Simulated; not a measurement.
Input:

```yaml
crystal:
  periodic: [false, false, false]
  atoms:
    - { symbol: Si, position_ang: [-0.764647, -0.418878, -0.656052] }
    - { symbol: Cl, position_ang: [0.173407, 2.886114, -0.466844] }
    - { symbol: H, position_ang: [-1.340206, -1.71779, -1.150809] }
    - { symbol: H, position_ang: [-1.88651, 0.536976, -0.397789] }
    - { symbol: Si, position_ang: [0.577287, -0.845173, 1.242188] }
    - { symbol: H, position_ang: [0.542304, 2.287318, -1.593837] }
    - { symbol: F, position_ang: [0.163258, 0.176813, -1.952361] }
    - { symbol: H, position_ang: [1.153089, 0.403127, 1.833882] }
    - { symbol: H, position_ang: [-0.302944, -1.516737, 2.260387] }
    - { symbol: H, position_ang: [1.684962, -1.79187, 0.881235] }
magnetization:
  spin_polarized: true
basis:
  gaussian: { orbitals: "6-31G" }
hamiltonian:
  xc: b3lyp
relax:
  f_tol: 0.03
  max_steps: 50
```

Command:

```bash
$ dft run input.yaml --threads 2 --pin off --max-ram 3072MiB --backend cpu --events-out ev --progress --plain --runs-dir out
```

Hardware: 2 threads of AMD EPYC 9R45 96-Core Processor (Zen 5) (shared host).

Roughly how long does this run take, and how much memory?

26 s, with a peak of 0.22 GiB, for 29 ionic steps.
